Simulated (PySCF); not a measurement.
A mixed set of molecules. Method: PySCF, TDDFT CAM-B3LYP/def2-SVPD, vertical, gas phase, core orbitals frozen in the response. Geometries: PBE0-D3(BJ)/def2-SVP; one conformer of each isolated species. Triplets are in the Tamm–Dancoff approximation.

Question: Rank by computed lowest triplet energy, lowest first.
A. `C[CH2][Al]([CH2]C)[N]=C=O`
B. `C=CC[SiH2]CC=C`
C. `COC1=CC=CBC=C1`
D. `C[P@](=O)(C[SiH3])C(F)(F)F`
E. `FB(F)[SiH2]c1cccs1`

Answer: C (2.80 eV), E (3.63 eV), B (4.18 eV), A (5.05 eV), D (7.10 eV).

```tsv
SMILES	T1 (eV)	S1 (eV)	first f ≥ 0.01 (nm)	f (S1)	gap (eV)	S1 mainly
COC1=CC=CBC=C1	2.80	4.39	283	0.084	7.08	H→L (46%)
FB(F)[SiH2]c1cccs1	3.63	5.41	229	0.169	8.12	H→L (82%)
[H][Si]([H])(CC=C)CC=C	4.18	6.57	189	0.737	9.20	H→L (82%)
C[CH2][Al]([CH2]C)[N]=C=O	5.05	5.29	201	0.000	8.76	H→L (93%)
C[P@](=O)(C[SiH3])C(F)(F)F	7.10	7.47	166	0.032	10.54	H→L (48%)
```

H and L stand for HOMO and LUMO.

- `COC1=CC=CBC=C1`: Löwdin shares by element: HOMO carbon 51% or more, oxygen 13% (atoms not listed hold the other 36%); LUMO carbon 62% or more (atoms not listed hold the other 38%).
- `FB(F)[SiH2]c1cccs1`: Löwdin shares by element: HOMO carbon 82% (atoms not listed hold the other 18%); LUMO boron 21%, silicon 20%, carbon 9% or more, fluorine 8% or more (atoms not listed hold the other 43%).
- `[H][Si]([H])(CC=C)CC=C`: Löwdin shares by element: HOMO carbon 64% or more (atoms not listed hold the other 36%); LUMO carbon 60% or more (atoms not listed hold the other 40%).
- `C[CH2][Al]([CH2]C)[N]=C=O`: Löwdin shares by element: HOMO carbon 50% or more, aluminium 16% (atoms not listed hold the other 34%); LUMO aluminium 47%, carbon 19% or more, nitrogen 10% (atoms not listed hold the other 24%).
- `C[P@](=O)(C[SiH3])C(F)(F)F`: Löwdin shares by element: HOMO (one of a set within 0.03 eV) oxygen 65%, carbon 15% or more, phosphorus 13%; LUMO carbon 25% or more, silicon 16%, hydrogen 9% or more (atoms not listed hold the other 50%).

Cost: 5 timed runs behind this (TDDFT CAM-B3LYP/def2-SVPD; inputs of 14 to 19 atoms) took 2.2 to 8.5 min of wall time each (median 3.2 min), on one thread of various Arm Neoverse and Intel Xeon processors. The hosts were shared, so the times are rough.
